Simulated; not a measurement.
Reactions of C₃H₈SiTe (`C=C[Te][SiH2]C`).

Isolated molecules relaxed with PBE0-D4/def2-TZVP; ΔE leaves out vibrations. CCSD(T)/CBS is the MP2 limit (def2-TZVPP, def2-QZVPP) plus CCSD(T) − MP2 in def2-TZVPP, frozen cores. This one scheme is used for every species, atoms too. Functionals use def2-TZVPP. B3LYP here is the variant with VWN-RPA as its local correlation; programs differ in this. No spin–orbit coupling; open shells (•) take unrestricted orbitals. Spin–orbit coupling would lower the free atoms: a little for C, Si; strongly for Te. def2 core potentials past Kr. Bonds to Te are less sure, by a few kJ/mol each and by 10 to 20 or more in all where they break to atoms, as the def2 sets lack core-valence functions. Each species was taken in one conformer, which may not be the lowest.

| reaction | CCSD(T)/CBS(def2) (kcal/mol) |
| --- | --- |
| `C=C[Te][SiH2]C` + `OBO` → `C[SiH2][Te]B(O)O` + `C=C` | -16.5 |
| `C=C[Te][SiH2]C` + `[BH2][Al]([CH3])[CH3]` → `[BH2][Al]([CH3])[CH2]C` + `C=C[Te][SiH3]` | 15.6 |
| `C=C[Te][SiH2]C` + H₂ → `C[SiH2][TeH]` + `C=C` | -11.7 |
| `C=C[Te][SiH2]C` + H₂ → `C=C[Te][SiH3]` + CH₄ | -4.8 |
| `C=C[Te][SiH2]C` + `C=C` → `C=C[Te]C=C` + `C[SiH3]` | ? |
| `C=C[Te][SiH2]C` + SiH₄ → `C[SiH2][Te][SiH3]` + `C=C` | ? |
| `C=C[Te][SiH2]C` + `CB(O)S` → `C=COB(C)S` + `C[SiH2][TeH]` | 8.6 |
| `C=C[Te][SiH2]C` + `C[O][Al]([OH])[Cl]` → `C[O][Al]([Cl])[O]C` + `C=C[Te][SiH3]` | 26.1 |
| `C=C[Te][SiH2]C` + `CCCO` → `C=COCCC` + `C[SiH2][TeH]` | ? |
| `C=C[Te][SiH2]C` → 3 C• + 8 H• + Si• + Te• | 1118.3 |

Question: Fill in the missing values. (Estimate.)

Answer: the program gave: `C=C[Te][SiH2]C` + `C=C` → `C=C[Te]C=C` + `C[SiH3]`: +22.3 kcal/mol; `C=C[Te][SiH2]C` + SiH₄ → `C[SiH2][Te][SiH3]` + `C=C`: -22.7 kcal/mol; `C=C[Te][SiH2]C` + `CCCO` → `C=COCCC` + `C[SiH2][TeH]`: +2.5 kcal/mol.

Largest T1 diagnostic: 0.013, for `C=COB(C)S`.

Wall times of runs on species here (2 to 16 atoms): PBE0-D4/def2-TZVPP single point (20 runs), 0.05 to 7.5 s each on 2 to 4 threads, plus one NVIDIA H100 GPU for 4 of the runs; PBE0-D4/def2-TZVP vibrational analysis (14 runs), 0.15 s to 3.7 min each on 2 to 4 threads, plus one NVIDIA H100 GPU for one of the runs. They ran on various AMD EPYC, Arm Neoverse and Intel Xeon processors (where recorded). Some hosts and some GPUs were shared with other jobs. The program was a development build.
